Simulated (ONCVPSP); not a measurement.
Building the ONCV potential for W (PBE, scalar-relativistic).

The input file (ONCVPSP 4.0.1):

```
# ATOM AND REFERENCE CONFIGURATION
# atsym  z   nc   nv     iexc    psfile
  W 74.00    9    5        4      upf
#
#   n    l    f
    1    0    2.00
    2    0    2.00
    2    1    6.00
    3    0    2.00
    3    1    6.00
    3    2   10.00
    4    0    2.00
    4    1    6.00
    4    2   10.00
    4    3   14.00
    5    0    2.00
    5    1    6.00
    5    2    4.00
    6    0    1.00
#
# PSEUDOPOTENTIAL AND OPTIMIZATION
# lmax
    3
#
#   l,   rc,      ep,       ncon, nbas, qcut
    0    1.50    0.00    4    8   10.60
    1    1.25    0.00    4    7    7.10
    2    2.90    0.00    5    9    5.10
    3    1.15    0.00    3    8   17.40
#
# LOCAL POTENTIAL
# lloc, lpopt,  rc(5),   dvloc0
    4    5    0.90    0.00
#
# VANDERBILT-KLEINMAN-BYLANDER PROJECTORs
# l, nproj, debl
    0    2    0.90
    1    3    2.80
    2    2    2.60
    3    2    0.60
#
# MODEL CORE CHARGE
# icmod, fcfact, rcfact
    3    3.00    1.65
#
# LOG DERIVATIVE ANALYSIS
# epsh1, epsh2, depsh
   -5.00    5.00    0.04
#
# OUTPUT GRID
# rlmax, drl
    6.00    0.01
#
# TEST CONFIGURATIONS
# ncnf
    4
# nvcnf
#   n    l    f
    5
    4    3   14.00
    5    0    2.00
    5    1    6.00
    5    2    4.00
    6    0    2.00
#
    5
    4    3   14.00
    5    0    2.00
    5    1    6.00
    5    2    4.00
    6    0    0.00
#
    5
    4    3   14.00
    5    0    2.00
    5    1    6.00
    5    2    3.00
    6    0    0.00
#
    5
    4    3   14.00
    5    0    2.00
    5    1    6.00
    5    2    4.50
    6    0    1.50
#
```

Command:

```bash
oncvpsp.x < W.dat > W.out
```

The program printed (shortened: citation, most of the input echo, consistency checks and plot data are left out):

```
ONCVPSP  (Optimized Norm-Conservinng Vanderbilt PSeudopotential)
scalar-relativistic version 4.0.1

#   n    l    f        energy (Ha)
    1    0    2.00    -2.5542934E+03
    2    0    2.00    -4.4108744E+02
    2    1    6.00    -3.8574369E+02
    3    0    2.00    -1.0179738E+02
    3    1    6.00    -8.5410919E+01
    3    2   10.00    -6.6577393E+01
    4    0    2.00    -2.1219298E+01
    4    1    6.00    -1.5845317E+01
    4    2   10.00    -9.0372292E+00
    4    3   14.00    -1.4953418E+00
    5    0    2.00    -3.1811419E+00
    5    1    6.00    -1.8637953E+00
    5    2    4.00    -4.3098130E-01
    6    0    1.00    -4.4766545E-01

Reference configufation results
  iterations    29
  all-electron total energy (Ha)   -1.61421869D+04

Begin loop to  construct optimized pseudo wave functions
and semi-local pseudopoentials for all angular momenta

Calculating optimized projector #   1

 for l=   0

    Fraction of norm inside rc  0.886795
    Optimizing pswf for qcut=  10.60 a_B^-1,  ecut=  56.23 Ha
    Residual kinetic energy error=  3.61D-08 Ha
 ERROR pspot:  first pseudo wave function has node,          program will stop
 ERROR pspot: try changing psp parameters for this l
```

The run stopped because the optimised pseudo-wave of the first projector has a node, so the radial equation cannot be inverted for a potential.

The run took about 0.3 s on one core of a shared server CPU.
